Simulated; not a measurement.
Species: Np V. Configuration: [Hg] 5f3 6p5.5 7p0.5 (fractional occupations, a model configuration).

Method: scalar-relativistic Kohn-Sham, SCAN, spin-polarised, spherical densities, finite nucleus; open shells are filled with parallel spins first (spin-orbit coupling, left out, can overturn this in heavy ions); meta-GGA in the generalised Kohn-Sham scheme; Fermi nuclear charge, rms radius 5.7436 fm; computed with a radial shooting solver on a logarithmic mesh with Libxc functionals.

Energy parts (hartree):
part                       energy
total                 -28749.3934
kinetic                33920.9274
electron-nucleus      -72731.0302
Hartree                10541.8813
exchange-correlation    -481.1719

Orbitals (lengths in bohr, moments of r in powers of bohr; r(max) is where P^2 peaks; r(90%) holds 90 % of the orbital's charge):
orbital,occ.,eigenvalue (hartree),r(90%),r(max)
1s up,1,-4380.355,0.0249,0.007970
1s down,1,-4380.354,0.0249,0.007970
2s up,1,-825.1251,0.0881,0.04748
2s down,1,-825.1237,0.0881,0.04748
2p up,3,-683.4657,0.0862,0.04070
2p down,3,-683.4640,0.0862,0.04070
3s up,1,-210.9001,0.214,0.1344
3s down,1,-210.8881,0.214,0.1344
3p up,3,-171.5150,0.224,0.1374
3p down,3,-171.5015,0.224,0.1374
3d up,5,-137.7202,0.211,0.1126
3d down,5,-137.7082,0.211,0.1126
4s up,1,-55.60805,0.449,0.2994
4s down,1,-55.59762,0.449,0.2994
4p up,3,-42.69757,0.489,0.3201
4p down,3,-42.68774,0.489,0.3202
4d up,5,-29.81184,0.520,0.3232
4d down,5,-29.79967,0.520,0.3233
4f up,7,-16.27807,0.538,0.2807
4f down,7,-16.25949,0.537,0.2808
5s up,1,-13.68666,0.921,0.6210
5s down,1,-13.65498,0.920,0.6209
5p up,3,-9.68256,1.04,0.6903
5p down,3,-9.64026,1.04,0.6893
5d up,5,-5.46551,1.25,0.7765
5d down,5,-5.40013,1.25,0.7746
5f up,3,-1.65745,1.96,1.005
6s up,1,-3.33386,1.98,1.306
6s down,1,-3.27909,2.01,1.307
6p up,3,-2.31562,2.38,1.537
6p down,2.5,-2.25877,2.39,1.541
7p up,0.5,-0.91721,4.98,3.426

The highest occupied level is 7p up at -24.958 eV. The spin density at the nucleus is 11.39 e/bohr^3 (1s -0.48, 2s -1.40, 3s -8.06, 4s 9.53, 5s -9.62, 6s 21.42). Summed over all electrons, <r^2> = 52.21 bohr^2, which gives a Langevin (diamagnetic) susceptibility term of -41.3 x 10^-6 cm^3/mol. The density falls to 0.001 e/bohr^3 at r = 3.97 bohr. The electron density at the nucleus is 7.463e+06 e/bohr^3 (large components only). Spin moment in Bohr magnetons: 4.

Empty levels of this run are not shown, since the potential may be unsettled where no density lies.

Run time: the run behind this needed 0.4 s on one thread (processor not recorded).
